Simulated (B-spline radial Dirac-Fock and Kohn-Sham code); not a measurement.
## Photoemission from Lr at 1000 eV, detector at θ = 30°, φ = 0°

System: the free lawrencium atom, [Rn] 5f14 7s2 7p1. The computed values come from a radial atomic solver: Dirac-Hartree-Slater photoionisation with a Latter tail; cross sections with all multipoles, angular parameters from the dipole term and its interference with E2. Thresholds are orbital energies of the model. For linearly polarised light dσ/dΩ = σ/(4π) [1 + β P₂(cos θ) + (δ + γ cos²θ) sin θ cos φ], with θ from the polarisation vector and φ the angle between the beam and the projection of the electron momentum on the plane normal to the polarisation. The dipole factor is 1 + βP₂ and the non-dipole term is the rest of the bracket. Open shells are filled statistically over j.

Input file task.json (cfg lists n, l and occupation; rrms is the nuclear radius in fm):

```json
{"items": [{
  "Z": 103,
  "q": 0,
  "cfg": [[1, 0, 2], [2, 0, 2], [2, 1, 6], [3, 0, 2], [3, 1, 6], [3, 2, 10], [4, 0, 2], [4, 1, 6], [4, 2, 10], [4, 3, 14], [5, 0, 2], [5, 1, 6], [5, 2, 10], [5, 3, 14], [6, 0, 2], [6, 1, 6], [7, 0, 2], [7, 1, 1]],
  "A": 266,
  "rrms": 5.9465,
  "do": "xps",
  "hv": [59.6, 60, 80, 100, 103.0, 105.0, 135.0, 150, 158.0, 168.0, 178.0, 194.0, 227.0, 236.0, 267.0, 296.0, 301.0, 366.0, 677.0, 800, 1000, 1050.0, 1170.0, 1470.0, 1660.0, 1910.0, 2140.0, 7780.0, 9251.7, 15000]
}]}
```

Run with: `python xray2_run.py task.json out`

```
subshell  threshold (eV)  σ (kb)     β      γ       δ  dipole factor  non-dipole term  dσ/dΩ (kb/sr)
   4f5/2           691.9    1250  0.36  -0.04  -0.005          1.228           -0.019            120
   4f7/2           669.3    1640  0.39  -0.05  -0.005          1.244           -0.020            159
      5s           511.3    18.6  0.72   0.51   0.015          1.448           +0.200           2.43
   5p1/2           426.6    12.3  0.11   0.26   0.066          1.071           +0.130           1.18
   5p3/2           305.5    72.9  0.60   0.27   0.050          1.375           +0.125           8.71
   5d3/2           180.6    72.0  0.33   0.23   0.059          1.206           +0.114           7.56
   5d5/2           162.7     115  0.86   0.28   0.032          1.540           +0.123           15.3
   5f5/2           22.64     117  0.82  -0.03   0.005          1.514           -0.008           14.1
   5f7/2           19.74     149  0.87  -0.04   0.008          1.546           -0.010           18.3
      6s           78.62    4.78  0.99   0.59   0.008          1.619           +0.224          0.701
   6p1/2           52.18    2.78  0.49   0.57   0.013          1.307           +0.219          0.337
   6p3/2           32.44    12.0  0.81   0.33   0.023          1.508           +0.134           1.57
      7s            8.00   0.510  1.03   0.59   0.007          1.643           +0.226         0.0759
   7p1/2            4.03  0.0276  0.54   0.59   0.008          1.336           +0.225        0.00343
   7p3/2            3.03  0.0873  0.83   0.33   0.021          1.520           +0.134         0.0115
```
